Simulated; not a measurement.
Reaction (ligand exchange at the Si–C bond): `B[SiH2]CCl` + CH₃OH → `B[SiH2]OC` + `CCl`

Calculated with an electronic-structure code (gas phase, PBE0-D4/def2-TZVP geometries, no zero-point term in ΔE). CBS: MP2 limit from def2 TZ/QZ plus the TZ coupled-cluster correction, frozen cores. This one scheme is used for every species. Functionals use def2-TZVPP. Each species was taken in one conformer, which may not be the lowest. Close contacts that the SMILES don't draw, and that count in the energies: Cl···B 2.22 Å in `B[SiH2]CCl`.

Question: Is it downhill or uphill in electronic energy at CCSD(T)/CBS, and by how much? (Best estimate.)

Answer: the program gave: Downhill: ΔE = -94.3 kJ/mol.

Question: What do these levels give: revPBE-D4, B97M-V, PBE0-D4, BHLYP-D4, r2SCAN0, MP2/def2-SVP, CCSD(T)/def2-SVP, CCSD(T)/def2-TZVPP, SCS-MP2/def2-QZVPP, HF/CBS(def2), MP2/CBS(def2), CCSD/CBS(def2)? (Best estimate.)

Answer: the program gave: revPBE-D4 -71.7, B97M-V -100.5, PBE0-D4 -79.8, BHLYP-D4 -113.3, r2SCAN0 -93.4, MP2/def2-SVP -92.0, CCSD(T)/def2-SVP -91.5, CCSD(T)/def2-TZVPP -95.3, SCS-MP2/def2-QZVPP -104.0, HF/CBS(def2) -152.0, MP2/CBS(def2) -91.2, CCSD/CBS(def2) -103.6 kJ/mol.

Question: What do rigid-rotor, harmonic-oscillator terms from PBE0-D4/def2-TZVP frequencies (298.15 K, 1 bar) make of the CCSD(T)/CBS value? (An estimate is asked.)

Answer: the program gave: ΔZPE = -3.1 kJ/mol, ΔH = -95.4 kJ/mol, ΔS = 11 J/(mol·K), ΔG = -98.7 kJ/mol.

Largest T1 diagnostic among the species: 0.011.

From BLYP to BHLYP (50 % exact exchange), in def2-TZVPP and without D4, ΔE moves by −15.0 kJ/mol. In def2-TZVPP, CCSD(T) changes the Hartree–Fock value by +54.9 kJ/mol (the triples alone add +9.3 kJ/mol) and MP2 changes it by +58.0 kJ/mol.

Wall-clock times of runs on species here (5 to 11 atoms): revPBE-D4/def2-TZVPP single point (4 runs), 1.1 to 2.9 s each; BHLYP-D4/def2-TZVPP single point (4 runs), 1.3 to 4 s each; PBE-D4/def2-TZVPP single point (4 runs), 1.4 to 3.6 s each; PBE0-D4/def2-TZVP relaxation (4 runs), 6 to 49 s each; CCSD(T)/def2-QZVPP single point (2 runs), 28 to 87 s each; PBE0-D4/def2-TZVP vibrational analysis (4 runs), 16 s to 2.9 min each. They ran on 2 threads of Arm Neoverse V2 (where recorded). Some hosts were shared, and the program was a development build.
